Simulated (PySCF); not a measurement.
Dipole response of Fr (francium, neutral)

[Rn] 7s1, 2S determinant. Calculation: PySCF 2.14, in aug-cc-pwCVTZ-X2C with one added diffuse shell each of s, p, d, f type (13s12p10d6f, 141 functions); the spin-free X2C one-electron Hamiltonian (Gaussian nucleus). Coupled (time-dependent) response in atomic units; α is the mean over directions.

```csv
method,mean α (bohr³),C₆ (like pair),S(−4)
UHF,529.5,10640,232700
```

S(−4) is the Cauchy moment in α(ω) = α(0) + S(−4) ω² + …

Reference α: 317.8 ± 2.4 bohr³ (recommended; Schwerdtfeger and Nagle, table of static dipole polarizabilities (2023 update)).

Hartree-Fock lies above the reference because it lacks correlation, which contracts the outer shell.

α(iu) at UHF:

```
u (hartree)  α(iu) (bohr³)
          0          529.5
     0.0500          257.9
      0.100          111.1
      0.200          44.27
      0.300          28.02
      0.500          16.62
      0.750          10.64
       1.00          7.470
       1.50          4.335
       2.00          2.886
       3.00          1.591
       5.00         0.7089
```

A single London oscillator, α(iu) = α/(1 + u²/ω²), gives C₆ = (3/4) ω α². Matching the computed C₆ needs ω = 4 × 10640 / (3 × 529.5²) = 0.0506 hartree.

Spin-orbit coupling, which splits the p, d and f shells strongly at this Z, is absent.
